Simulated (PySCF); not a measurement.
# Löwdin shares of the frontier orbitals

Compound: C3HClFPS.
Structure used (GFN2-xTB), in Å, numbered top down from 1:
```
atom  x, y, z in Å
F1    -2.098    1.332    0.060
C2    -0.942    0.649    0.028
C3    -0.951   -0.701   -0.062
S4     0.586   -1.455   -0.095
C5     1.463    0.037    0.017
Cl6    3.174   -0.060    0.034
P7     0.606    1.523    0.107
H8    -1.830   -1.315   -0.114
```

Method: TDDFT PBE0/def2-SVPD, vertical, gas phase, core orbitals frozen in the response in PySCF 2.14.0, density-fitted response routines.

Kohn–Sham orbitals with the atoms that hold most of them (Löwdin shares over 4%, at most four atoms; ? is withheld):

```csv
orbital,ε (eV),atoms
LUMO+2,-0.27,"C2 29%, C3 24%, P7 19%, S4 9%"
LUMO+1,-0.59,"S4 43%, P7 18%, C5 12%, C3 8%"
LUMO,-2.04,"P7 30%, C5 28%, S4 20%, Cl6 8%"
HOMO,?,?
HOMO-1,-7.64,?
HOMO-2,-8.81,"P7 59%, S4 12%, C5 10%, C2 9%"
HOMO-3,-9.46,"Cl6 62%, P7 10%, C5 9%, C2 6%"
```

Which atoms hold the HOMO, and with what shares?

C5 (bonded to Cl, P and S) 26%; Cl6 (bonded to C) 20%; P7 (bonded to 2 C) 19%; C3 (bonded to C, S and H) 19%. By element: carbon 45% or more, chlorine 20%, phosphorus 19%.

Give the leading atoms of the HOMO-1.

S4 (bonded to 2 C) 33%; C2 (bonded to C, F and P) 21%; P7 (bonded to 2 C) 17%; F1 (bonded to C) 10%.

What is the HOMO energy, and the HOMO–LUMO gap?

ε(HOMO) = -7.24 eV; the gap is 5.20 eV (0.1912 hartree).

How does S1 compare with the orbital gap of 5.20 eV?

S1 is at 4.54 eV (f = 0.080), 0.66 eV below the gap, made of HOMO→LUMO (74%), HOMO-1→LUMO (22%). 

Give energy, strength and leading configuration of S1, S3, S4 and S5, and follow the Löwdin shares of the leading atoms from the occupied to the empty orbital.

- S1 (4.54 eV, f 0.080), HOMO→LUMO (74%): C5 26% → 28%, Cl6 20% → 8%, P7 19% → 30%
- S3 (5.25 eV, f 0.0001), HOMO→LUMO+1 (97%): C5 26% → 12%, Cl6 20% → at most 9%, S4 at most 16% → 43%, P7 19% → 18%
- S4 (5.41 eV, f 0.0052), HOMO-2→LUMO (92%): P7 59% → 30%, S4 12% → 20%, C5 10% → 28%
- S5 (5.54 eV, f 0.0012), HOMO-1→LUMO+1 (94%): S4 33% → 43%, C2 21% → at most 9%, P7 17% → 18%

Löwdin shares depend on the basis, the more so with diffuse functions.

Cost: the TDDFT PBE0/def2-SVPD run behind this (8 atoms in its input) needed 31 s (wall time) on one thread (processor not recorded).
